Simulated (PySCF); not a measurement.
Isomers of C5H4F3NO, one GFN2-xTB conformer each. Single-point energies are computed at PBE0/pcSseg-1 (PySCF, gas phase, no added dispersion term), electronic only.

**Question.** Rank them by PBE0/pcSseg-1 energy, lowest first (kJ/mol).
A. `[CH3:1][O:2]/[C:3]([C:4]#[N:5])=[CH:6]\[C:7]([F:8])([F:9])[F:10]` with C1–O2–C3–C4 -1°
B. `[CH3:1][NH:2][C:3](=[O:4])[C:5]#[C:6][C:7]([F:8])([F:9])[F:10]` with C1–N2–C3–O4 0°

**Answer.** A (0.0), B (6.6).

As drawn, the lower has a C≡N group and a C=C bond outside aromatic rings, which the higher lacks; the higher has a C=O bond, a C≡C bond and an N–H bond, which the lower lacks. Neighbours about 10 kJ/mol apart or less (CO/C(C#N)=C\C(F)(F)F and CNC(=O)C#CC(F)(F)F) can change places with a better method, another conformer or zero-point energy. GFN2-xTB itself gives, in the same order: 7.0, 0.0. GFN2-xTB puts CNC(=O)C#CC(F)(F)F lowest instead.

**Question.** Which frontier levels, dipoles and rotational constants go with these structures?

**Answer.** 
```
              SMILES  HOMO (eV, PBE0/pcSseg-1)  LUMO (eV)  dipole (D)       A, B, C (MHz)
CO/C(C#N)=C\C(F)(F)F                     -7.98      -2.14        2.10  2413, 829.3, 694.3
  CNC(=O)C#CC(F)(F)F                     -8.13      -1.62        4.57  3382, 499.9, 472.8
```

Of two timed runs behind this (PBE0/pcSseg-1 NMR shielding; inputs of 14 atoms), the shorter needed 27 s of wall time and the longer 31 s, on one thread of Arm Neoverse V1 or Arm Neoverse V2. The hosts were shared, so the times are rough.
